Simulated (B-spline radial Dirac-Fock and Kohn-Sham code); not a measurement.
Neutral radium: differential elastic cross section for electrons at 2 keV

Model: relativistic (Dirac) partial waves in the static field of the Dirac-Fock atom with Furness-McCarthy exchange, without polarisation or absorption potentials. Program: a radial finite-basis atomic code.

```tsv
θ (°)	dσ/dΩ (Å²/sr)	Sherman function
0	190	0.000
1	164	0.000
2	111	0.000
3	66.2	0.000
5	24.4	0.000
7	10.8	0.000
10	3.93	0.001
15	1.20	0.005
20	0.530	0.009
25	0.287	0.003
30	0.175	-0.015
40	0.0781	-0.052
50	0.0469	0.001
60	0.0332	0.113
70	0.0215	0.157
80	0.0112	-0.003
90	0.00881	-0.331
100	0.0167	-0.167
110	0.0257	-0.003
120	0.0224	0.113
130	0.00715	0.333
140	0.00151	-0.647
150	0.0323	-0.165
160	0.102	-0.073
170	0.177	-0.030
180	0.209	0.000
```

Q: What integrated cross sections go with this distribution?

A: The total elastic cross section is 3.15 Å², the first transport cross section 0.396 Å² and the second, weighted with (3/2) sin²θ, 0.382 Å². The mean deflection is ⟨1 − cos θ⟩ = 0.126, and 5.4 % of the collisions scatter beyond 90°.

On this grid of angles the cross section has minima near 90°, 140°.

Values without a named source are computed, but for edge energies of neutral atoms, which are taken from tables.
